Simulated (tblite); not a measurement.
Here is a computed GFN2-xTB geometry (Å):
```
atom  x, y, z in Å
C1    -3.1908   -0.2759    1.0267
C2    -2.3766   -0.3119   -0.2591
C3    -1.6593    1.0014   -0.5239
S4    -0.4622    1.4611    0.7836
Si5    0.9916   -0.1017    0.5595
C6     1.7147   -0.4178   -1.1791
C7     3.1384   -0.2720   -0.6093
C8     2.8213    0.3843    0.7470
H9    -3.9625    0.4882    0.9660
H10   -2.5474   -0.0443    1.8723
H11   -3.6674   -1.2368    1.2030
H12   -1.6425   -1.1202   -0.2110
H13   -3.0375   -0.5106   -1.1074
H14   -2.3685    1.8280   -0.5469
H15   -1.1172    0.9691   -1.4684
H16    0.5654   -1.2976    1.2909
H17    1.5248   -1.3732   -1.6610
H18    1.4929    0.3659   -1.9020
H19    3.5889   -1.2521   -0.4602
H20    3.8047    0.3157   -1.2393
H21    3.3736   -0.0367    1.5815
H22    3.0051    1.4564    0.7354
```

Charge 0, singlet.

Question: Read off the bonds between heavy atoms and their formal orders.

Answer: C1–C2 1.52 Å (single); C2–C3 1.52 Å (single); C3–S4 1.83 Å (single); S4–Si5 2.15 Å (single); Si5–C6 1.91 Å (single); C6–C7 1.54 Å (single); C7–C8 1.54 Å (single); Si5–C8 1.90 Å (single). Bonds to hydrogen (Å): C1–H9 1.09; C1–H10 1.09; C1–H11 1.09; C2–H12 1.09; C2–H13 1.09; C3–H14 1.09; C3–H15 1.09; Si5–H16 1.47; C6–H17 1.09; C6–H18 1.09; C7–H19 1.09; C7–H20 1.09; C8–H21 1.09; C8–H22 1.09.

Question: Give the structure as a SMILES string.

Answer: `CCCS[SiH]1CCC1`, C6H14SSi. Among its features: Si–H bond and C–Si bond.

Question: What is the point group of this geometry?

Answer: C1 (no symmetry element, even within 0.4 Å).

Question: Which rings does it hold (smallest set)?

Answer: Si5–C6–C7–C8 (4 members, 0.10 Å rms from planarity).

Question: Describe the place of each heavy atom.

Answer: C1: methyl carbon; C2: chain CH2 carbon; C3: sp3 carbon bound to sulfur; S4: sulfur bonded to C and Si; Si5: SiH silicon; C6/C8: sp3 carbon bound to silicon; C7: four-membered-ring carbon.

Question: What is the arrangement about C3?

Answer: It has 4 neighbours (C2, S4, H14, H15) and is distorted tetrahedral (angles from 104.5° to 113.6°).

Question: What is the arrangement about C1?

Answer: It has 4 neighbours (C2, H9, H10, H11) and is tetrahedral (angles from 108.3° to 110.5°).

Time and hardware: the GFN2-xTB geometry optimisation behind this (22 atoms in its input) took 2.4 s of wall time on one thread of Intel Xeon Platinum 8488C, with a peak memory of 0.18 GiB. The host was shared with other jobs, which can slow a run.
